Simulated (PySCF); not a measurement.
The aim was a calculation of CdCl2, charge -1, doublet, geometry from GFN2-xTB (such geometries of metal compounds can be far from the true shape) (a state made from the parent by changing its charge; the spin is typed, not shown lowest) (all electrons, no relativity) with M062X/3-21G (PySCF).

The PySCF input:
```python
from pyscf import gto, scf, dft

mol = gto.Mole()
mol.atom = '''
    Cd   -0.475143    0.219844   -0.375642
    Cl    2.110037    0.109058   -1.044692
    Cl   -0.768457   -0.729794    2.105328
'''
mol.basis = '3-21g'
mol.charge = 0
mol.spin = 1
mol.verbose = 4
mol.build()

mf = dft.UKS(mol)
mf.xc = 'm062x'
mf.kernel()
```

The log (banner, timings and long lists left out):

```
Traceback (most recent call last):
  File "input.py", line 13, in <module>
  File "site-packages/pyscf/gto/mole.py", line 2604, in build
  File "site-packages/pyscf/gto/mole.py", line 2392, in nelec
RuntimeError: Electron number 82 and spin 1 are not consistent
Note mol.spin = 2S = Nalpha - Nbeta, not 2S+1
```

Problem. Find the mistake and give the fix.

Solution. The charge was typed as 0. The program stops before any SCF cycle: `RuntimeError: Electron number 82 and spin 1 are not consistent`. Mend: charge=-1.
```diff
 mol.basis = '3-21g'
-mol.charge = 0
+mol.charge = -1
 mol.spin = 1
```
The mended run converges to -6358.74110 Eh.
